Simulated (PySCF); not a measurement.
Compound: C6H4F3NS.
Cartesian coordinates in Å at the PBE0-D3(BJ)/def2-SVP level; atoms count from 1:
```xyz
15
C6H4F3NS angstrom
F      2.0940    1.3902   -1.1535
C      2.5981    0.5647   -0.2404
F      2.6316   -0.6478   -0.7823
F      3.8404    0.9431    0.0300
S      1.6605    0.5984    1.3157
C      0.0998    0.0422    0.6773
C     -0.8533    0.9497    0.2134
C     -2.0673    0.4512   -0.2477
C     -2.2717   -0.9288   -0.2206
N     -1.3667   -1.7986    0.2206
C     -0.2083   -1.3235    0.6607
H     -0.6367    2.0202    0.2152
H     -2.8456    1.1196   -0.6216
H     -3.2194   -1.3508   -0.5744
H      0.5302   -2.0476    1.0225
```

Linear response at PBE0/def2-SVPD (PySCF, frozen core in the response, non-relativistic).

Static isotropic polarisability: 97.23 au (14.41 Å³), principal values 70.0, 93.0, 128.7 au.

Task: What is the polarisability at 1064 nm and at the sodium D line?

Result: 98.26 au at 1064 nm (+1.1 %), 100.78 au at 589.3 nm (+3.7 %). The rise at 589.3 nm is 3.43 times that at 1064 nm; a pure ω² law gives 3.26. The lowest singlet lies at 272 nm, shorter than both wavelengths.

Task: What is the isotropic C6 coefficient between two such molecules, C6 = (3/π)∫α(iω)² dω?

Result: 3828 au (Eh·bohr⁶) by a ten-point quadrature over imaginary frequencies, which is 2290 eV·Å⁶ or 221 J·nm⁶/mol.

Task: Which effective excitation energy ω̄ makes London's formula C6 = (3/4)α²ω̄ exact here?

Result: ω̄ = 4·C6/(3α²) = 0.540 Eh = 14.7 eV. A one-pole form α(ω) = α/(1 − ω²/ω̄²) fitted to the 1064 nm value gives 11.3 eV.

Task: What n − 1 at the D line would an ideal gas of it have at 273.15 K and 1 atm (2.6868 × 10¹⁹ cm⁻³), by n − 1 = 2π·N·α′?

Result: 25.21 × 10⁻⁴, a formal value whether or not that pressure can be reached.

Task: How many electrons N does the Slater–Kirkwood formula C6 = (3/4)·√N·α^(3/2) need to give this C6?

Result: N = (4·C6/3)²/α³ = 28.3; the species has 90 electrons in all.

Task: What does −C6/R⁶ come to at R = 12 Å between centres?

Result: -74 J/mol. This is the leading, orientation-averaged term; C8 and higher terms are left out.

Task: What molar refraction at the D line follows from R = (4π/3)·N_A·α′, with α′ the polarisability volume?

Result: α′ = 14.93 Å³ gives R = 37.67 cm³/mol, for isolated, non-vibrating species.

Task: What three-body coefficient follows from the one-pole estimate C9 = (3/4)·α·C6?

Result: 279000 au. This is an estimate from the two numbers above, not a computed integral.

One conformer stands for the species.

The TDDFT PBE0/def2-SVPD run behind this (15 atoms in its input) took 94 s on one thread of Arm Neoverse V1, with a peak memory of 1.2 GiB. The host was shared with other jobs, which can slow a run.
